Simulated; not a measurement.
Fl, configuration [Rn] 5f14 6d10 7s1 7p2 7d1 (a chosen configuration; the ground configuration is not known).

Method: non-relativistic Kohn-Sham, PW91, spin-polarised, spherical densities, point nucleus; open shells are filled with parallel spins first (spin-orbit coupling, left out, can overturn this in heavy ions); relativity is left out, which matters for an element this heavy; computed with a radial shooting solver on a logarithmic mesh with Libxc functionals.

Energy parts (Ry):
part                        energy
total                  -85398.6549
kinetic                 85384.7574
electron-nucleus      -202258.2344
Hartree                 32714.7955
exchange-correlation    -1239.9734

Orbitals (lengths in bohr, moments of r in powers of bohr):
orbital  occ.  eigenvalue (Ry)       <r^4>
1s up       1        -11525.34   1.380e-07
1s down     1        -11525.34   1.380e-07
2s up       1        -2089.037  0.00002087
2s down     1        -2089.037  0.00002087
2p up       3        -2035.306  0.00001278
2p down     3        -2035.305  0.00001278
3s up       1        -566.9192   0.0006285
3s down     1        -566.9183   0.0006285
3p up       3        -539.3546   0.0005338
3p down     3        -539.3535   0.0005338
3d up       5        -487.7758   0.0003262
3d down     5        -487.7748   0.0003262
4s up       1        -162.1574     0.01044
4s down     1        -162.1559     0.01044
4p up       3        -148.4878     0.01029
4p down     3        -148.4862     0.01029
4d up       5        -122.7549    0.009629
4d down     5        -122.7533    0.009629
4f up       7        -86.44432    0.007597
4f down     7        -86.44292    0.007597
5s up       1        -40.92017      0.1443
5s down     1        -40.91729      0.1443
5p up       3        -34.86564      0.1605
5p down     3        -34.86258      0.1605
5d up       5        -23.81652      0.2053
5d down     5        -23.81304      0.2052
5f up       7         -9.54008      0.3714
5f down     7         -9.53554      0.3711
6s up       1         -7.33856       2.638
6s down     1         -7.32946       2.623
6p up       3         -5.26469       3.665
6p down     3         -5.25333       3.617
6d up       5         -1.95499       10.15
6d down     5         -1.92473       9.529
7s up       1         -0.88130       112.5
7s down     0         -0.74929       102.8
7p up       2         -0.48109       253.0
7p down     0         -0.33339       201.2
7d up       1         -0.05686        6881

The highest occupied level is 7d up at -0.774 eV. The configuration is held as typed, so some empty levels lie below it. The spin density at the nucleus is 32.47 e/bohr^3 (1s 0.00, 2s 0.03, 3s 0.03, 4s 0.00, 5s 0.00, 6s -0.14, 7s 32.56).

Timing: the calculation behind this took 0.45 s (wall time) on one thread (processor not recorded).
